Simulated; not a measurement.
Two structures of AlClGaH4−

We compare I, a singlet given by its coordinates, with II, a singlet given by its coordinates. Both are isolated ions in the gas phase, relaxed with B3LYP-D3(BJ)/def2-SVPD.

I (Å):

```yaml
atoms:
  - { symbol: Al, position_ang: [-0.2746, -0.2440, 1.3009] }
  - { symbol: Cl, position_ang: [-3.0531, 0.6062, -1.4087] }
  - { symbol: Ga, position_ang: [-2.1338, 1.8257, 0.4667] }
  - { symbol: H, position_ang: [0.6078, 0.1537, 2.5969] }
  - { symbol: H, position_ang: [0.0248, -1.7066, 0.6987] }
  - { symbol: H, position_ang: [-1.8854, 0.0497, 1.6148] }
  - { symbol: H, position_ang: [-0.1982, 0.9864, 0.1786] }
```

Close contacts (Å): Al1–Ga3 2.90, Cl2–Ga3 2.42, Al1–H4 1.62, Al1–H5 1.61, Al1–H6 1.67, Al1–H7 1.67, Ga3–H6 2.13, Ga3–H7 2.13.

II (Å):

```xyz
7

Al   -0.6394   -0.3717    1.6845
Cl    0.6415    1.3319    2.4854
Ga   -1.5767    0.7098   -0.4393
H    -1.7785   -0.7047    2.7803
H     0.3280   -1.6292    1.3816
H    -0.9218    0.7193   -1.9301
H    -2.9058    1.6395   -0.5815
```

Close contacts (Å): Al1–Cl2 2.28, Al1–Ga3 2.56, Al1–H4 1.62, Al1–H5 1.62, Ga3–H6 1.63, Ga3–H7 1.63.

Which of the two would you expect CCSD(T)/def2-SVPD + ΔMP2/def2-TZVPPD electronic energies to favour?

Not settled: CCSD(T)/def2-SVPD + ΔMP2/def2-TZVPPD gives E(II) − E(I) = −4.52 kJ/mol, but this leans on the basis-set step: CCSD(T) alone gives −3.80 kJ/mol.

Level by level:

| level | geometry | E(II) − E(I) (kJ/mol) | departure from the last row (kJ/mol) | job, with rough time for the two |
| --- | --- | --- | --- | --- |
| B3LYP-D3(BJ)/def2-SVPD | B3LYP-D3(BJ)/def2-SVPD | +17.08 | +21.60 | optimisation, 32 s |
| HF/def2-SVPD | B3LYP-D3(BJ)/def2-SVPD | −18.46 | −13.94 | part of the CCSD(T) run |
| MP2/def2-SVPD | B3LYP-D3(BJ)/def2-SVPD | −12.66 | −8.14 | part of the CCSD(T) run |
| CCSD(T)/def2-SVPD | B3LYP-D3(BJ)/def2-SVPD | −3.80 | +0.72 | single point |
| CCSD(T)/def2-SVPD + ΔMP2/def2-TZVPPD | B3LYP-D3(BJ)/def2-SVPD | −4.52 |  | single point, 27 s |

B3LYP-D3(BJ)/def2-SVPD puts the two in the other order. The largest departure from CCSD(T)/def2-SVPD + ΔMP2/def2-TZVPPD is that of B3LYP-D3(BJ)/def2-SVPD, 21.60 kJ/mol. Levels run at GFN2-xTB geometries aren't shown. The last row adds to CCSD(T) the change of the MP2 difference between the two basis sets, here −0.72 kJ/mol.

With harmonic frequencies from B3LYP-D3(BJ)/def2-SVPD (ideal gas, rigid rotor, one conformer each, 298.15 K, 1 atm): on the last row, ΔE + ΔZPE = −7.16 kJ/mol. A mode under 50 cm⁻¹ makes harmonic enthalpies and free energies unreliable, so none is given.

The correlated steps freeze 19 core orbitals; the filled d shell of Ga is correlated, in a basis made for valence electrons. Programs: an electronic-structure code; the last row on 2 threads of Arm Neoverse V2 on a shared host.
